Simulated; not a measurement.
Basis sets compared for GaEt2Br (C₄H₁₀BrGa). The state is a singlet with charge 0. Geometry r2SCAN-D4/def2-SVP. The program on 2 threads of AMD EPYC 7R13 on a shared host and a share (18 GiB) of an NVIDIA H100 80GB HBM3; times are rough, and most runs start from earlier orbitals.

```
atom    x (Å)    y (Å)    z (Å)
 Ga1   0.0850   0.1483   0.0235
  C2  -0.0950  -0.4017  -1.8582
  C3   0.3095   0.6361  -2.9046
  H4  -1.1431  -0.7276  -1.9977
  H5   0.5062  -1.3257  -1.9627
  H6   0.1976   0.2430  -3.9293
  H7  -0.3031   1.5490  -2.8310
  H8   1.3577   0.9510  -2.7803
  C9  -0.4845  -0.7573   1.6768
 C10  -0.0544  -0.1005   2.9869
 H11  -0.1192  -1.7995   1.6100
 H12  -1.5869  -0.8386   1.6159
 H13  -0.4274  -0.6591   3.8621
 H14   1.0423  -0.0437   3.0729
 H15  -0.4289   0.9322   3.0656
Br16   1.1440   2.1943   0.3501
```

The 6-31G sets use Cartesian d functions. B3LYP takes the VWN-RPA correlation.

Binding counts from free atoms (Ga doublet, C triplet, H doublet, Br doublet) in the same basis, without a counterpoise term.

```tsv
level	functions	energy (Eh)	HOMO (eV)	LUMO (eV)	binding per atom (eV)	wall time
HF/STO-3G	66	-4601.0780	-7.33	4.82	–	1.2 s
HF/6-31G	114	-4652.2751	-10.10	1.69	2.80	2.6 s
PBE-D4/def2-SVP	170	-4655.9471	-6.02	-1.63	3.88	3.4 s
B3LYP-D4/6-31G	114	-4656.8853	-6.99	-1.15	3.78	5 s
PBE0-D4/def2-SVP	170	-4656.1149	-7.26	-0.88	3.85	6 s
```

Estimate the rows for PBE-D4/def2-TZVP, B3LYP-D4/def2-TZVP, PBE0-D4/def2-TZVP (with forces).


| level | functions | energy (Eh) | HOMO (eV) | LUMO (eV) | binding per atom (eV) | wall time |
| --- | --- | --- | --- | --- | --- | --- |
| PBE-D4/def2-TZVP | 280 | -4656.6812 | -6.14 | -1.73 | 3.85 | 14 s |
| B3LYP-D4/def2-TZVP | 280 | -4657.6883 | -7.10 | -1.21 | 3.79 | 14 s |
| PBE0-D4/def2-TZVP (with forces) | 280 | -4656.8417 | -7.32 | -0.95 | 3.82 | 17 s |
